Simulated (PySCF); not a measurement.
C₆H₄Cl, charge +1, singlet, at a GFN2-xTB geometry (a state made from the parent by changing its charge). Base run: HF/6-31G in PySCF.

Input for PySCF:
```python
from pyscf import gto, scf, solvent

mol = gto.Mole()
mol.atom = '''
    Cl    2.216381   -0.589058   -0.070193
    C     0.576138   -0.227743   -0.018616
    C    -0.532843   -0.966882    0.011385
    C    -1.847665   -0.839468    0.051926
    C    -2.237982    0.515470    0.070485
    C    -1.240295    1.474178    0.044950
    C     0.087060    1.128712    0.002948
    H    -2.574496   -1.636494    0.070040
    H    -3.291658    0.748511    0.103622
    H    -1.510894    2.522620    0.058356
    H     0.872090    1.873745   -0.017190
'''
mol.basis = '6-31g'
mol.charge = 1
mol.spin = 0
mol.verbose = 3
mol.build()

mf = scf.RHF(mol)
mf.kernel()
mf.analyze()
```

Each row names what was changed in the base input (with any setting that the change needs).

```tsv
change	ΔE vs base (kJ/mol)	HOMO-LUMO gap (eV)
base	0.00	9.19
model = IEF-PCM; solvent = 2-propanol; vdw_scale = 1.4	-197.8	9.36
model = IEF-PCM; solvent = n-hexane	-110.9	9.29
model = SS(V)PE; solvent = 2-propanol	-214.4	9.47
model = IEF-PCM; solvent = 2-propanol; vdw_scale = 1.1	-251.1	9.55
model = C-PCM; solvent = 2-propanol	-228.5	9.48
model = IEF-PCM; solvent = 2-propanol; r_probe = 0.5	-184.3	9.33
model = COSMO; solvent = 2-propanol	-222.6	9.47
model = IEF-PCM; solvent = 2-propanol; lebedev_order = 41	-228.4	9.47
model = IEF-PCM; solvent = 2-propanol; vdw_scale = 1.0	-284.5	9.66
model = IEF-PCM; solvent = water	-238.0	9.49
model = IEF-PCM; solvent = tetrahydrofuran	-207.6	9.43
```

The base is the gas phase, so ΔE is the electrostatic part of solvation at a fixed geometry, without cavity and dispersion terms.
